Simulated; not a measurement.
Species: Ac II. Configuration: [Rn] 6d(3/2: 1, 5/2: 0) 7s1 (not the ground configuration).

All-electron calculation, Dirac Kohn-Sham, relativistic LDA (MacDonald-Vosko exchange, VWN5 correlation), spin-unpolarised, spherical densities, finite nucleus; Fermi nuclear charge, rms radius 5.6697 fm. Program: a radial shooting solver on a logarithmic mesh with Libxc functionals.

Energy parts (hartree):
| part | energy |
|---|---|
| total | -25700.5052 |
| kinetic | 30771.1397 |
| electron-nucleus | -65746.9022 |
| Hartree | 9651.8796 |
| exchange-correlation | -376.6222 |

Orbitals (lengths in bohr, moments of r in powers of bohr; r(90%) holds 90 % of the orbital's charge):
orbital  occ.  eigenvalue (hartree)      <r^2>      <r>  r(90%)
1s1/2       2             -3893.356  0.0002903  0.01441  0.0266
2s1/2       2             -718.9696   0.004295  0.05973  0.0942
2p1/2       2             -693.4423   0.002977  0.04856  0.0818
2p3/2       4             -575.8416   0.004144  0.05832  0.0948
3s1/2       2             -179.5450    0.02774   0.1553   0.229
3p1/2       2             -167.7772    0.02497   0.1460   0.221
3p3/2       4             -140.8916    0.03113   0.1637   0.245
3d3/2       4             -121.7612    0.02343   0.1413   0.220
3d5/2       6             -116.1769    0.02508   0.1466   0.227
4s1/2       2             -44.73392     0.1297   0.3388   0.486
4p1/2       2             -39.45364     0.1298   0.3376   0.490
4p3/2       4             -32.55225     0.1584   0.3734   0.540
4d3/2       4             -23.99018     0.1592   0.3716   0.551
4d5/2       6             -22.70273     0.1685   0.3825   0.567
4f5/2       6             -11.42718     0.1666   0.3762   0.587
4f7/2       8             -11.10141     0.1714   0.3817   0.595
5s1/2       2              -9.77128     0.5743   0.7165    1.01
5p1/2       2              -7.77138     0.6305   0.7491    1.07
5p3/2       4              -6.21103     0.7725   0.8293    1.18
5d3/2       4              -3.28016      1.017   0.9455    1.38
5d5/2       6              -3.05314      1.082   0.9752    1.43
6s1/2       2              -1.69281      2.876    1.604    2.28
6p1/2       2              -1.13535      3.672    1.807    2.60
6p3/2       4              -0.88738      4.699    2.043    2.95
6d3/2       1              -0.28875      11.30    3.126    4.75
6d5/2       0              -0.27190      12.26    3.257    4.94
7s1/2       1              -0.32458      17.85    4.000    5.72

The highest occupied level is 6d3/2 at -7.857 eV. The density falls to 0.001 e/bohr^3 at r = 4.92 bohr.

Timing: the run behind this took 0.18 s (wall time) on one thread (processor not recorded).
